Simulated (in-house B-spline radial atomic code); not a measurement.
# Binding energies in the radon ion Rn³⁰⁺

NIST's tabulated ground configuration is [Kr] 4d10 4f10; each binding energy is the energy of the ion with one electron taken from that subshell, relaxed, less that of the parent. Method: Dirac-Hartree-Fock, average of configuration, Fermi nucleus of rms radius 5.6915 fm. Calculated with an all-electron radial atomic-structure program (B-spline basis). Energies include first-order Breit, QED and recoil terms.

```json
{"subshell": "1s", "X-ray name": "K", "binding energy (eV)": "99389.9", "-ε (eV)": "100052.1", "relaxation (eV)": "80.4"}
{"subshell": "2s", "X-ray name": "L1", "binding energy (eV)": "19041.5", "-ε (eV)": "19161.1", "relaxation (eV)": "41.6"}
{"subshell": "2p1/2", "X-ray name": "L2", "binding energy (eV)": "18318.8", "-ε (eV)": "18442.9", "relaxation (eV)": "46.8"}
{"subshell": "2p3/2", "X-ray name": "L3", "binding energy (eV)": "15598.3", "-ε (eV)": "15686.9", "relaxation (eV)": "42.1"}
{"subshell": "3s", "X-ray name": "M1", "binding energy (eV)": "5449.9", "-ε (eV)": "5484.3", "relaxation (eV)": "17.6"}
{"subshell": "3p1/2", "X-ray name": "M2", "binding energy (eV)": "5126.3", "-ε (eV)": "5161.1", "relaxation (eV)": "18.9"}
{"subshell": "3p3/2", "X-ray name": "M3", "binding energy (eV)": "4501.8", "-ε (eV)": "4527.6", "relaxation (eV)": "16.6"}
{"subshell": "3d3/2", "X-ray name": "M4", "binding energy (eV)": "3984.3", "-ε (eV)": "4010.3", "relaxation (eV)": "19.6"}
{"subshell": "3d5/2", "X-ray name": "M5", "binding energy (eV)": "3855.4", "-ε (eV)": "3878.7", "relaxation (eV)": "18.7"}
{"subshell": "4s", "X-ray name": "N1", "binding energy (eV)": "2005.8", "-ε (eV)": "2014.0", "relaxation (eV)": "3.7"}
{"subshell": "4p1/2", "X-ray name": "N2", "binding energy (eV)": "1861.8", "-ε (eV)": "1869.7", "relaxation (eV)": "3.8"}
{"subshell": "4p3/2", "X-ray name": "N3", "binding energy (eV)": "1693.6", "-ε (eV)": "1699.0", "relaxation (eV)": "3.1"}
{"subshell": "4d3/2", "X-ray name": "N4", "binding energy (eV)": "1460.1", "-ε (eV)": "1464.8", "relaxation (eV)": "3.3"}
{"subshell": "4d5/2", "X-ray name": "N5", "binding energy (eV)": "1427.7", "-ε (eV)": "1431.6", "relaxation (eV)": "3.0"}
{"subshell": "4f", "X-ray name": "N6,7", "binding energy (eV)": "1128.4", "-ε (eV)": "1132.1", "relaxation (eV)": "3.5"}
```

Relaxation = -ε minus the binding energy without Breit, QED and recoil terms.

Emission lines follow as differences of binding energies, with λ = 12398.42 eV·Å / E:

| line | holes | energy (eV) | wavelength (Å) |
| --- | --- | --- | --- |
| K-L3 | 1s → 2p3/2 | 83791.6 | 0.14797 |
| K-L2 | 1s → 2p1/2 | 81071.1 | 0.15293 |
| K-M3 | 1s → 3p3/2 | 94888.1 | 0.13066 |
| L3-M5 | 2p3/2 → 3d5/2 | 11742.9 | 1.0558 |
| L2-M4 | 2p1/2 → 3d3/2 | 14334.5 | 0.86494 |
| L1-M3 | 2s → 3p3/2 | 14539.7 | 0.85273 |
| L3-M1 | 2p3/2 → 3s | 10148.4 | 1.2217 |
| L2-N4 | 2p1/2 → 4d3/2 | 16858.7 | 0.73543 |

(1) What screening constant σ does Moseley's law, E = (3/4)·13.6057 eV·(Z - σ)², need for K-L3?

Moseley's non-relativistic formula needs a falling, then negative, screening constant for heavy elements, because relativity binds the 1s electron more strongly than the formula allows.

(2) What does it cost to remove both a 3p1/2 and a 4d5/2 electron?

(3) What does it cost to remove both a 3p3/2 and a 4f electron?

(4) What does it cost to remove both a 3p1/2 and a 4f electron?

Answers

(1) σ = -4.62.

(2) 6622.3 eV, which is 68.24 eV more than the two single binding energies together.

(3) 5699.1 eV, which is 68.9 eV more than the two single binding energies together.

(4) 6324.1 eV, which is 69.32 eV more than the two single binding energies together.

Run times: 21 timed runs behind this took 0.8 to 1.7 s of wall time each (median 1.2 s), on one thread (processor not recorded).
